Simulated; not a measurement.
Cost and result up the ladder for trans-MnBr2(acac)2 (C₁₀H₁₄Br₂MnO₄) (31 atoms). Total charge 0; quartet. Geometry: PBE-D4/def2-SVP.

```xyz
31

Mn   -0.003    0.002    0.001
Br    1.807   -1.546    0.358
Br   -1.815    1.551   -0.354
O     1.221    1.463    0.146
C     1.562    2.101    1.205
C     2.556    3.208    0.973
C     1.074    1.824    2.498
C     0.143    0.800    2.766
C    -0.350    0.550    4.167
O    -0.355    0.018    1.880
H     2.816    3.743    1.904
H     3.475    2.783    0.520
H     2.137    3.924    0.237
H     1.435    2.434    3.335
H     0.104    1.238    4.903
H    -0.125   -0.499    4.450
H    -1.453    0.659    4.188
O    -1.224   -1.463   -0.147
C    -1.562   -2.103   -1.206
C    -2.554   -3.212   -0.976
C    -1.071   -1.826   -2.498
C    -0.143   -0.801   -2.765
C     0.349   -0.546   -4.166
O     0.352   -0.017   -1.878
H    -2.829   -3.732   -1.911
H    -2.124   -3.941   -0.258
H    -3.464   -2.793   -0.501
H    -1.429   -2.438   -3.335
H    -0.095   -1.241   -4.901
H     1.454   -0.640   -4.186
H     0.111    0.499   -4.450
```

The program on 2 threads of AMD EPYC 7R13 on a shared host and a share (18 GiB) of an NVIDIA H100 80GB HBM3. Times are rough, and most runs start from the orbitals of an earlier one. No level here is sound enough to serve as a yardstick. Binding counts from free atoms at the same level (Mn sextet, Br doublet, O triplet, C triplet, H doublet; other spins of the atoms weren't run), without zero-point energy or a counterpoise term.

The 6-31G sets use Cartesian d functions. B3LYP takes the VWN-RPA correlation. HSE06 is defined as in plane-wave codes, on full-range PBE exchange. Single mean-field runs in def2-TZVP are fitted with def2-universal-jkfit.

Run but left out: HF/6-31G, BHLYP-D4/def2-TZVP, PBE-QIDH/def2-TZVP, MP2/def2-SVP (⟨S²⟩ 4.05 to 4.77, where a pure state has 3.75).

```csv
level,functions,wall time
B3LYP-D4/6-31G,241,13 s
PBE-D4/def2-SVP,361,14 s
PBE0-D4/def2-SVP,361,17 s
PBE-D4/def2-TZVP,659,19 s
HSE06-D4/def2-TZVP,659,20 s
PBE0-D4/def2-TZVP (with forces),659,22 s
r2SCAN-D4/def2-TZVP (with forces),659,28 s
```

(1) Estimate what each level gives for the binding energy per atom (eV).

Answers

(1) 
| level | binding energy per atom (eV) | remarks |
| --- | --- | --- |
| B3LYP-D4/6-31G | 4.30 | spin-contaminated (⟨S²⟩ 3.87) |
| PBE-D4/def2-SVP | 4.68 | – |
| PBE0-D4/def2-SVP | 4.50 | spin-contaminated (⟨S²⟩ 3.92) |
| PBE-D4/def2-TZVP | 4.61 | – |
| HSE06-D4/def2-TZVP | 4.44 | spin-contaminated (⟨S²⟩ 3.92) |
| PBE0-D4/def2-TZVP (with forces) | 4.44 | spin-contaminated (⟨S²⟩ 3.91) |
| r2SCAN-D4/def2-TZVP (with forces) | 4.48 | – |
